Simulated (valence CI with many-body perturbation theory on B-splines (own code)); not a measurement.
# Energy levels of Og¹⁰³⁺

Computed by relativistic CI+MBPT: five valence electrons over a frozen Dirac-Fock core [Ne], a basis of 11 s, 11 p, 10 d, 8 f, 5 g, 2 h functions for each j, with the one-electron correlation potential Σ1, the two-electron term Σ2, the three-electron term Σ3, Breit, model QED; selected CI, second order for the rest, scaled by the run's own slope (own B-spline code, finite nucleus).

No measured spectrum was set against this ion. As an estimate, large intervals hold to a few tenths of a per cent, small ones and those within an open d or f shell to about a per cent. Among the levels kept, up to 4400 cm⁻¹ of a level comes from second order outside the variational space, and about a tenth of that is noise between levels of different J, which matters for small intervals. The start configuration was taken from a lighter ion of the sequence.

Levels 136 to 169 of 169, with energies above the lowest level, (3s^2 3p1/2^2 3p3/2) J=3/2. "Leading %" is the weight of the configuration and term that name the level; weights of strongly mixed levels are sums over their largest components and can fall short. In the jj column 3d3/2^4 stands for four electrons in 3d with j = 3/2. Lifetimes count E1, E2, E3, M1 and M2 decay at the calculated energies, and are blank where another channel may lead or the interval is too uncertain; long ones can be off by a factor of two.

```csv
No.,Configuration,Term,J,E (eV),Leading %,Lifetime,Leading jj,Second component
136,3s3p²3d²,²D,5/2,9373.8,27,3.10 fs,3s 3p1/2 3p3/2 3d3/2^2 (98 %),10 % 3s3p²3d² ⁴D
137,3s3p²3d²,²F,7/2,9376.3,19,1.52 fs,3s 3p1/2 3p3/2 3d3/2^2 (84 %),13 % 3s3p²3d² ⁴D
138,3s3p²3d²,⁴P,1/2,9376.6,32,1.44 fs,3s 3p1/2 3p3/2 3d3/2^2 (87 %),20 % 3s3p²3d² ⁶D
139,3s²3d³,²D,3/2,9407.2,10,1.65 fs,3s 3p1/2 3p3/2 3d3/2^2 (67 %),9 % 3s3p²3d² ²D
140,3s3p²3d²,²P,1/2,9416.3,38,1.44 fs,3s 3p1/2 3p3/2 3d3/2^2 (99 %),21 % 3s3p²3d² ⁴D
141,3s3p²3d²,²F,5/2,9438.5,31,1.04 fs,3s 3p1/2 3p3/2 3d3/2^2 (92 %),18 % 3s3p²3d² ⁴G
142,3s3p²3d²,²D,3/2,9441.7,29,1.23 fs,3s 3p1/2 3p3/2 3d3/2^2 (87 %),11 % 3s3p²3d² ⁴F
143,3s3p²3d²,²P,1/2,9449.1,33,1.13 fs,3s 3p1/2 3p3/2 3d3/2^2 (93 %),23 % 3s3p²3d² ⁴D
144,3s3p³3d,⁶D°,9/2,9501.2,46,14.7 fs,3s 3p1/2 3p3/2^2 3d5/2 (98 %),25 % 3s3p³3d ⁴G°
145,3s3p³3d,⁴D°,7/2,9509.1,46,12.5 fs,3s 3p1/2 3p3/2^2 3d5/2 (97 %),25 % 3s3p³3d ⁶D°
146,3s3p³3d,⁴G°,11/2,9542.2,98,18.1 fs,3s 3p1/2 3p3/2^2 3d5/2 (98 %),
147,3s3p³3d,⁴F°,9/2,9546.6,62,14.6 fs,3s 3p1/2 3p3/2^2 3d5/2 (98 %),29 % 3s3p³3d ²G°
148,3s²3d³,²D,3/2,9548.8,31,819 as,3s^2 3d3/2^3 (69 %),25 % 3s²3d³ ⁴F
149,3s3p³3d,⁴D°,1/2,9552.0,42,10.6 fs,3s 3p1/2 3p3/2^2 3d5/2 (93 %),22 % 3s3p³3d ²P°
150,3s3p³3d,⁴D°,5/2,9574.2,35,11.0 fs,3s 3p1/2 3p3/2^2 3d5/2 (95 %),26 % 3s3p³3d ⁴P°
151,3s3p³3d,⁴D°,3/2,9585.9,36,9.20 fs,3s 3p1/2 3p3/2^2 3d5/2 (97 %),22 % 3s3p³3d ²D°
152,3s3p³3d,²S°,1/2,9587.1,45,10.6 fs,3s 3p1/2 3p3/2^2 3d5/2 (97 %),31 % 3s3p³3d ²P°
153,3s3p³3d,⁴D°,5/2,9589.3,30,8.09 fs,3s 3p1/2 3p3/2^2 3d5/2 (90 %),22 % 3s3p³3d ⁴P°
154,3s3p³3d,²F°,7/2,9589.5,47,9.08 fs,3s 3p1/2 3p3/2^2 3d5/2 (90 %),16 % 3s3p³3d ⁴D°
155,3s3p³3d,²P°,3/2,9599.9,49,8.09 fs,3s 3p1/2 3p3/2^2 3d5/2 (89 %),20 % 3s3p³3d ⁴S°
156,3s3p³3d,²G°,9/2,9605.9,53,5.16 fs,3s 3p1/2 3p3/2^2 3d5/2 (73 %),10 % 3s²3p3d² ⁴G°
157,3s3p³3d,⁴D°,7/2,9607.1,21,5.25 fs,3s 3p1/2 3p3/2^2 3d5/2 (81 %),14 % 3s3p³3d ²F°
158,3s3p³3d,⁴D°,5/2,9611.3,31,4.45 fs,3s 3p1/2 3p3/2^2 3d5/2 (83 %),23 % 3s3p³3d ²D°
159,3s3p³3d,²D°,5/2,9625.9,41,9.94 fs,3s 3p1/2 3p3/2^2 3d5/2 (95 %),24 % 3s3p³3d ⁴P°
160,3s3p³3d,⁴D°,7/2,9629.5,37,2.49 fs,3s 3p1/2 3p3/2^2 3d5/2 (98 %),15 % 3s3p³3d ²F°
161,3s3p³3d,²F°,7/2,9634.9,44,5.94 fs,3s 3p1/2 3p3/2^2 3d5/2 (88 %),11 % 3s3p³3d ⁴D°
162,3s3p³3d,²D°,3/2,9639.0,25,8.24 fs,3s 3p1/2 3p3/2^2 3d5/2 (84 %),15 % 3s3p³3d ²P°
163,3s3p³3d,²F°,5/2,9641.6,36,5.46 fs,3s 3p1/2 3p3/2^2 3d5/2 (90 %),31 % 3s3p³3d ²D°
164,3s3p³3d,²S°,1/2,9651.9,28,5.80 fs,3s 3p1/2 3p3/2^2 3d5/2 (79 %),20 % 3s3p³3d ⁴D°
165,3p³3d²,⁴F°,3/2,9654.7,17,24.7 fs,3p1/2^2 3p3/2 3d3/2^2 (74 %),10 % 3p³3d² ⁴D°
166,3s3p³3d,²D°,3/2,9659.7,38,3.53 fs,3s 3p1/2 3p3/2^2 3d5/2 (92 %),12 % 3s3p³3d ²P°
167,3s3p³3d,²D°,3/2,9671.0,21,3.51 fs,3s 3p1/2 3p3/2^2 3d5/2 (82 %),16 % 3s3p³3d ²P°
168,3s3p³3d,²D°,5/2,9671.5,24,2.99 fs,3s 3p1/2 3p3/2^2 3d5/2 (83 %),14 % 3s3p³3d ²F°
169,3p³3d²,²F°,5/2,9686.3,22,6.98 fs,3p1/2^2 3p3/2 3d3/2^2 (89 %),14 % 3p³3d² ⁴F°
```

Run time: the run behind this took 3 min on one thread of Arm Neoverse V1. The host was shared, so the time is rough.
